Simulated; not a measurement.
Trend from Fe to Hs: ionisation energy by Delta-SCF between NIST ground configurations, and size. Method: Dirac Kohn-Sham, PBE, spin-unpolarised, spherical densities, point nucleus; open shells fill j = l - 1/2 first; computed with a radial shooting solver on a logarithmic mesh with Libxc functionals.

species      configuration  IE (eV)  NIST (eV)       kind  outermost  <r> outermost (bohr)
Fe            [Ar] 3d6 4s2    8.726      7.902       exp.      4s1/2                  2.99
Ru            [Kr] 4d7 5s1    7.281      7.361       exp.      5s1/2                  3.39
Os       [Xe] 4f14 5d6 6s2    9.514      8.438       exp.      6s1/2                  2.99
Hs       [Rn] 5f14 6d6 7s2    8.358        7.6  semi-emp.      7s1/2                  2.79

Reference values: NIST Atomic Spectra Database (exp. = measured, semi-emp. = semi-empirical, theory = theoretical value adopted there). Spin polarisation and multiplet splitting are left out, so open shells lie too high by an amount that depends on their filling.

Beside tabulated values, note that spin-unpolarised runs miss the spin-polarisation part of the exchange energy of open shells.

Time and hardware: 8 timed runs behind this took 0.11 to 0.27 s of wall time each (median 0.18 s), on one thread (processor not recorded).
